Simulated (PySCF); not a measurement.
The aim was a calculation of C3H9Bi, singlet, at a GFN2-xTB geometry (such geometries of metal compounds can be far from the true shape) (core potentials on Bi) with HF/def2-SV(P) run with PySCF.

Input for PySCF:
```python
from pyscf import gto, scf

mol = gto.Mole()
mol.atom = '''
    Bi   -0.00265924   -0.00463990    0.32774277
    C    -1.05486994   -1.53919065   -0.96882360
    H    -0.64425811   -2.52383649   -0.78776141
    H    -0.90946744   -1.27908881   -2.00731595
    H    -2.11451925   -1.54953889   -0.74958142
    C    -0.80582360    1.70974853   -0.92080720
    H    -0.65333574    1.48323884   -1.96613109
    H    -0.28504596    2.62610321   -0.67562231
    H    -1.86385686    1.84117722   -0.73586087
    C     1.88353121   -0.13071016   -0.92504196
    H     1.61103079   -0.12000137   -1.97045578
    H     2.41685485   -1.04639693   -0.70569174
    H     2.52628836    0.71436864   -0.71619253
'''
mol.basis = 'def2-sv(p)'
mol.ecp = {'Bi': 'def2-sv(p)'}
mol.verbose = 3
mol.build()

mf = scf.RHF(mol)
mf.max_cycles = 200
mf.conv_tol = 1e-2
mf.kernel()
```

The log (banner, timings and long lists left out):

```
<class 'pyscf.scf.hf.RHF'> does not have attributes  max_cycles
converged SCF energy = -332.245789674296
```

**Question.** What went wrong, and how is it mended?

**Answer.** mf.max_cycles is no attribute (max_cycle is), and conv_tol is loose. The run ends without an error, but with the wrong result: -332.24579 Eh against -332.24591 Eh for the correct input (0.077 kcal/mol). Mend: drop both lines.
```diff
 mf = scf.RHF(mol)
-mf.max_cycles = 200
-mf.conv_tol = 1e-2
 mf.kernel()
```
